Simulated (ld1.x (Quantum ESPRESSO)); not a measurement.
**Building the TM semilocal potential for erbium (PBEsol, scalar-relativistic).**

ld1.x (Quantum ESPRESSO) 7.5 input, shortened:

```
&input
   title='Er', zed=68., rel=1, dft='PBESOL', iswitch=3,
   config='[Xe] 4f12 5d0 6s2 6p0'
 /
 &inputp
   pseudotype=1, tm=.true., lloc=0,
   nlcc=.true., rcore=0.45
 /
4
5P  2  1   6.00   0.00  2.45  2.45  0.0
5D  3  2   0.00   0.00  3.85  3.85  0.0
4F  4  3  12.00   0.00  0.95  0.95  0.0
5S  1  0   2.00   0.00  1.35  1.35  0.0
 &test
   configts(1)='4f12 5s2 5p6 5d0 6s2 6p0'
 /
```

Occupied shells without a wave of their own: 6s. They enter only through the test configuration that unscreens the potential, and ld1.x also counts them in the model core charge.

All-electron outer shells of the reference configuration (PBEsol, scalar-relativistic, ld1.x):

```
shell  level (eV)  outermost node (bohr)  outermost maximum (bohr)
   4p     -314.23                   0.27                      0.49
   4d     -165.22                   0.25                      0.51
   5s      -51.90                   0.60                      1.11
   5p      -26.42                   0.65                      1.28
   6s       -3.85                   1.52                      3.38
   4f       -3.18                      –                      0.51
   6p       -1.11                   1.87                      4.68
   5d       -0.93                   0.73                      2.10
```

Calculated quality:

```json
{"Largest excitation error": "-1096 meV (all-electron minus pseudo) for 4f11 5s2 5p6 5d0 6s0 6p0, out of 7 test configurations"}
```

A Bessel basis up to 400 Ry misses an occupied level by 0.03 Ry, so cutoffs and ghosts were not judged. ld1.x takes every shell without a wave as core, so the model core holds the 6s electrons as well and exchange and correlation see them twice. This cancels in the reference configuration, but the file is broken for other ones, and its errors say nothing about a proper core correction.

Generation and tests took about 3 s on one core of a shared server CPU.
